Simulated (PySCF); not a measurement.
NMR data simulated for an unnamed compound:

¹H NMR (400 MHz, computed): δ 4.61 (m, 1H), 0.84 (t, 3H), 0.72 (m, 2H), 0.57 (q, 2H), 0.20 (m, 2H), 0.09 (s, 6H).

¹³C{¹H} NMR (computed): δ 11.8 (CH2), 7.8 (CH3), -0.9 (CH3), -4.3 (CH2).

[PySCF 2.14.0 with density-fitted response routines: geometry: PBE0-D3(BJ)/def2-SVP; NMR shieldings at CAM-B3LYP/pcSseg-1/GIAO; averaged over atoms made equivalent by symmetry, fast rotation or ring inversion; no solvent model; one conformer; relativity neglected]

Shifts are taken against calculated references (same method and geometry level): ¹H (31.33 ppm), ¹³C (182.45 ppm) vs TMS.

Problem. Which of these does the molecule contain: a CH3CH2 unit, a Si–H bond, a Si–CH3 group, a nitrile, a benzene ring, a (CH3)2CH unit?

Solution. 
- A CH3CH2 unit: yes (δC 7.8, 11.8; δH 0.84 (t), 0.57 (q)).
- A Si–H bond: yes (δH 4.61 (m)).
- A Si–CH3 group: yes (δC -0.9; δH 0.09 (s)).
- A nitrile: no.
- A benzene ring: no.
- A (CH3)2CH unit: no.

The data belong to SMILES CC[Si](C)(C)O[SiH]1CC1, C₆H₁₆OSi₂; they needn't prove each group on their own.

Carbon signals by region: 4 below 50 ppm.

Shifts are as computed, not scaled to solution data. Of 1211 compounds with measured shifts, 218 miss one by over three times the rms of a fit or turn the order of signals round; such compounds aren't used in these exercises. Multiplicities follow the n + 1 count of equivalent neighbours, as no J values were calculated; m marks all less simple cases, F and P coupling included.

The CAM-B3LYP/pcSseg-1 NMR shielding run behind this (25 atoms in its input) took 54 s (wall time) on one thread (processor not recorded).
